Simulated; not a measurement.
`[AlH2][SiH2][SiH2][SiH3]` + `OC=S` → `[AlH2][O]C=S` + `[SiH3][SiH2][SiH3]` at 700 K and 1 bar (cleavage of the Al–Si bond).

Program: an electronic-structure code. Geometries: PBE0-D4/def2-TZVP. ΔE: electronic, gas phase. CCSD(T)/CBS adds triple-zeta CCSD(T) − MP2 to the extrapolated MP2 energy (def2 sets, frozen cores). This one scheme is used for every species. Each species was taken in one conformer, which may not be the lowest. Close contacts that the SMILES don't draw, and that count in the energies: H···Al 2.01 Å in `[AlH2][SiH2][SiH2][SiH3]`.

| species | CCSD(T)/CBS energy (Eh) | H − E (kJ/mol) | S (J/(mol·K)) |
| --- | --- | --- | --- |
| `[AlH2][SiH2][SiH2][SiH3]` | -1114.63456 | 297.1 | 556.0 |
| `OC=S` | -512.17609 | 119.7 | 313.4 |
| `[AlH2][O]C=S` | -754.82851 | 150.6 | 411.0 |
| `[SiH3][SiH2][SiH3]` | -872.02658 | 258.7 | 476.9 |

H − E and S are ideal-gas, rigid-rotor, harmonic terms from PBE0-D4/def2-TZVP, for one conformer and one mirror image of each species. 1 Eh = 2625.50 kJ/mol, R = 8.31446 J/(mol·K).

**Question.** By hand: ΔE, ΔH, ΔS and ΔG.

**Answer.** ΔE = (-754.82851) + (-872.02658) − (-1114.63456) − (-512.17609) = -0.04444 Eh = -116.7 kJ/mol. Δ(H − E) = 150.6 + 258.7 − 297.1 − 119.7 = -7.5, so ΔH = -124.2 kJ/mol. ΔS = 411.0 + 476.9 − 556.0 − 313.4 = 18.5 J/(mol·K). ΔG = -124.2 − 700 × (18.5)/1000 = -137.2 kJ/mol.

**Question.** By hand: the equilibrium constant, and the temperature at which ΔG would vanish if ΔH and ΔS stayed fixed.

**Answer.** log₁₀ K = −ΔG/(RT ln 10) = 10.2. ΔH and −TΔS have one sign here, so there is no such temperature.

ΔH outweighs TΔS. A doubt of 5 kJ/mol in ΔE shifts log₁₀ K by 0.4 here. Other conformers and mirror images would add mixing entropy, several J/(mol·K) or more a flexible species. Modes under 60 cm⁻¹, often nearly free rotors, make the harmonic entropy too high. These are equilibria of isolated gas molecules and say nothing of rates. Largest T1 diagnostic: 0.018 (customary marks: 0.02 for closed shells, 0.045 for open ones).

Wall times of runs on species here (5 to 13 atoms): PBE0-D4/def2-TZVP relaxation (4 runs), 7.5 to 22 s each; PBE0-D4/def2-TZVP vibrational analysis (4 runs), 22 s to 4 min each. They ran on 2 to 4 threads of various AMD EPYC, Arm Neoverse and Intel Xeon processors. The hosts were shared, so the times are rough. The program was a development build.
